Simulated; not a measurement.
The oganesson ion Og33+, configuration [Xe] 4f14 5d(3/2: 3, 5/2: 6) 5f(5/2: 6, 7/2: 0) 6s2 (not the ground configuration). Calculated with a radial shooting solver on a logarithmic mesh with Libxc functionals: Dirac Kohn-Sham, BLYP, spin-unpolarised, spherical densities, finite nucleus; Fermi nuclear charge, rms radius 6.14 fm (estimated from 0.836 A^(1/3) + 0.57 fm).

Unscreened Slater integrals over Kohn-Sham orbitals (eV). Large and small components are both included. Empty in this configuration: 5f7/2.

| integral | value |
|---|---|
| F0(6s1/2,6s1/2) | 34.488 |
| F0(6s1/2,5f5/2) | 38.368 |
| G3(6s1/2,5f5/2) | 8.3470 |
| F0(6s1/2,5d5/2) | 38.824 |
| G2(6s1/2,5d5/2) | 8.1002 |
| F0(6s1/2,5d3/2) | 39.225 |
| G2(6s1/2,5d3/2) | 7.0342 |
| F0(6s1/2,5f7/2) | 38.186 |
| G3(6s1/2,5f7/2) | 8.6823 |
| F0(5f5/2,5f5/2) | 45.876 |
| F2(5f5/2,5f5/2) | 23.744 |
| F4(5f5/2,5f5/2) | 16.196 |
| F0(5f5/2,5d5/2) | 46.687 |
| F2(5f5/2,5d5/2) | 24.227 |
| F4(5f5/2,5d5/2) | 16.576 |
| G1(5f5/2,5d5/2) | 29.661 |
| G3(5f5/2,5d5/2) | 19.202 |
| G5(5f5/2,5d5/2) | 14.083 |
| F0(5f5/2,5d3/2) | 47.526 |
| F2(5f5/2,5d3/2) | 24.548 |
| G1(5f5/2,5d3/2) | 30.424 |
| G3(5f5/2,5d3/2) | 19.543 |
| F0(5f5/2,5f7/2) | 45.509 |
| F2(5f5/2,5f7/2) | 23.569 |
| F4(5f5/2,5f7/2) | 16.077 |
| G2(5f5/2,5f7/2) | 23.449 |
| G4(5f5/2,5f7/2) | 16.008 |
| G6(5f5/2,5f7/2) | 12.088 |
| F0(5d5/2,5d5/2) | 47.644 |
| F2(5d5/2,5d5/2) | 25.080 |
| F4(5d5/2,5d5/2) | 17.356 |
| F0(5d5/2,5d3/2) | 48.534 |
| F2(5d5/2,5d3/2) | 25.452 |
| G2(5d5/2,5d3/2) | 25.214 |
| G4(5d5/2,5d3/2) | 17.462 |
| F0(5d5/2,5f7/2) | 46.300 |
| F2(5d5/2,5f7/2) | 24.031 |
| F4(5d5/2,5f7/2) | 16.444 |
| G1(5d5/2,5f7/2) | 29.613 |
| G3(5d5/2,5f7/2) | 19.128 |
| G5(5d5/2,5f7/2) | 14.020 |
| F0(5d3/2,5d3/2) | 49.502 |
| F2(5d3/2,5d3/2) | 25.982 |
| F0(5d3/2,5f7/2) | 47.109 |
| F2(5d3/2,5f7/2) | 24.297 |
| G3(5d3/2,5f7/2) | 19.259 |
| G5(5d3/2,5f7/2) | 14.086 |
| F0(5f7/2,5f7/2) | 45.154 |
| F2(5f7/2,5f7/2) | 23.417 |
| F4(5f7/2,5f7/2) | 15.982 |
| F6(5f7/2,5f7/2) | 12.068 |

Run time: the calculation behind this took 0.14 s of wall time on one thread (processor not recorded).
